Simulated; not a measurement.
The numbers below are computed, except where a source is named.
Ionisation ladder of tin, from Sn XLV to Sn L. Each ion is in the ground configuration listed by NIST, and IE = E(next ion) - E(this ion), with E = 0 for the bare nucleus. Code: a radial shooting solver on a logarithmic mesh with Libxc functionals. Model: scalar-relativistic Kohn-Sham, BLYP, spin-polarised, spherical densities, finite nucleus; open shells are filled with parallel spins first (spin-orbit coupling, left out, can overturn this in heavy ions); Fermi nuclear charge, rms radius 4.6519 fm.

| species | configuration | E (hartree) | IE, Delta-SCF (eV) | -e(HOMO) (eV) | HOMO | <r> HOMO (bohr) | IE, NIST (eV) | kind | error (eV) |
|---|---|---|---|---|---|---|---|---|---|
| Sn XLV | [He] 2s2 2p2 | -3712.11269 | 7403.2 | 7296.7 | 2p up | 0.103 | 7531 | semi-emp. | -127.8 |
| Sn XLVI | [He] 2s2 2p1 | -3440.04964 | 7616.3 | 7512.1 | 2p up | 0.102 | 7790 | theory | -173.7 |
| Sn XLVII | [He] 2s2 | -3160.15447 | 8112.0 | 8033.6 | 2s | 0.118 | 8103 | semi-emp. | +9.0 |
| Sn XLVIII | [He] 2s1 | -2862.04512 | 8321.2 | 8240.9 | 2s up | 0.118 | 8307.0 | theory | +14.3 |
| Sn XLIX | [He] | -2556.24555 | 34334 | 34009 | 1s | 0.0289 | 34257.1 | theory | +76.9 |
| Sn L | 1s1 | -1294.49172 | 35225 | 34896 | 1s up | 0.0286 | 35192.5 | theory | +32.4 |

Reference values: NIST Atomic Spectra Database (exp. = measured, semi-emp. = semi-empirical, theory = theoretical value adopted there). The ionisation energy per charge of the ion left behind rises most, in proportion, at Sn XLIX ([He]), from 173.36 to 700.70 eV. Open shells are spherical and high-spin; term and fine-structure splittings are not resolved. Spin-orbit splitting is averaged out at the scalar-relativistic level.

Cost: 6 timed runs behind this took 0.05 to 0.11 s of wall time each (median 0.08 s), on one thread (processor not recorded).
